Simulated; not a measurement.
Program: an electronic-structure code.

Input file:

```yaml
crystal:
  periodic: [false, false, false]
  atoms:
    - { symbol: C, position_ang: [0.038793, 0.120094, -0.655005] }
    - { symbol: C, position_ang: [0.542414, -1.072724, -0.432508] }
    - { symbol: S, position_ang: [0.110036, -0.588959, 1.287561] }
    - { symbol: Si, position_ang: [-1.280836, 1.252033, 0.093403] }
    - { symbol: H, position_ang: [1.156773, -1.958956, -0.794541] }
    - { symbol: H, position_ang: [-0.203714, 2.321964, 0.224599] }
basis:
  gaussian: { orbitals: def2-SVP }
hamiltonian:
  xc: pbe
  dispersion: d4
md:
  timestep: 0.5
  n_steps: 25
  ensemble: nvt_nose_hoover
  temperature: 100000.0
  initial_velocities: maxwell_boltzmann
  seed: 849024
  nose_hoover: { tau: 50.0, chain_length: 1 }
```

Run as:

```bash
$ dft run input.yaml --threads 1 --pin off --max-ram 2048MiB --backend cpu --events-out ev --progress --plain --runs-dir out
```

Task: Is this a sound run?

Result: The starting temperature is far beyond what bonds survive. The program accepted the input, but its numbers aren't properties of this system. The run went to its last step.

```
md step     0: t =     0.00 fs  T = 100000.0 K  F+E_penalty+E_count = -20797.00014145 eV  E_kin = 51.704000 eV  conserved = -20745.29614188 eV  (29 SCF iters)
[... lines left out ...]
Total energy: -20784.70217875 eV, -763.8237166919 hartree
Atom 0 at     0.163716     0.451164     0.001986 Å, force    -4.377114     2.177107    -0.169113 eV/Å
Atom 1 at    -0.402222    -1.918243    -0.189408 Å, force     1.452845     2.800886     2.444569 eV/Å
Atom 2 at     0.449304    -0.747944     1.132491 Å, force    -0.674454    -2.990392    -1.986281 eV/Å
Atom 3 at    -1.614416     1.488060    -0.104082 Å, force     3.622607    -1.991704    -0.294075 eV/Å
Atom 4 at     4.458802     3.888996    -0.170873 Å, force     0.102398    -0.892129    -0.163669 eV/Å
Atom 5 at     4.765309     1.084418    -0.689804 Å, force    -0.126282     0.896231     0.168568 eV/Å
Dipole moment:    -0.790186     0.058980     0.397639 e Å
```

The PBE-D4/def2-SVP dynamics run behind this (6 atoms in its input) needed 63 s on one thread of Arm Neoverse V2, with a peak memory of 0.13 GiB. The host was shared with other jobs. The program was a development build.
